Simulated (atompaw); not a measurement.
**Building the PAW (atompaw) potential for W (LDA (PW92), scalar-relativistic).**

atompaw 4.2.0.5 input, output lines left out:

```
W 74
LDA-PW scalarrelativistic loggrid 2001 logderivrange -8 5 326
6 6 5 4 0 0
6 1 0
5 2 4
0 0 0
c
c
c
c
v
v
c
c
c
v
v
c
c
v
c
2
2.85 2.40 2.15 2.25
n
n
y
-0.05
n
custom rrkj gramschmidtortho sinc
3 0.5 ultrasoft
1.45
2.85
2.05
2.85
2.85
2.85
```

All-electron outer shells of the reference configuration (LDA (PW92), scalar-relativistic, ld1.x):

```csv
shell,level (eV),outermost node (bohr),outermost maximum (bohr)
4d,-238.25,0.22,0.45
5s,-79.30,0.53,0.96
5p,-43.39,0.57,1.09
4f,-33.46,–,0.43
6s,-5.90,1.28,2.64
5d,-4.68,0.63,1.50
6p,-1.46,1.54,3.75
```

Calculated quality:

```json
{
 "Cutoffs needed": "25 Ry and 40 Ry (the cutoffs (Ry, on a coarse ladder) from which the occupation-weighted sum of valence levels, in a spherical-Bessel basis at the reference potential, stays within 10 and 1 mRy of its value at 400 Ry)",
 "Ghost test": "no extra level below or beside the all-electron valence levels (s, p, d, f tested) (spherical-Bessel basis up to 400 Ry, 20 bohr box)",
 "Lowest eigenvalue of the overlap operator": "0.31 (s channel)",
 "Overlap eigenvalues printed by atompaw (projector basis)": "0.13, 0.173, 0.731, 4.6, 6.86, 52.2",
 "Share of each valence orbital outside the PAW sphere": "5s 0 %, 6s 55 %, 5p 0 %, 6p 86 %, 5d 17 %"
}
```

Generation and tests took about 20 s on one core of a shared server CPU.
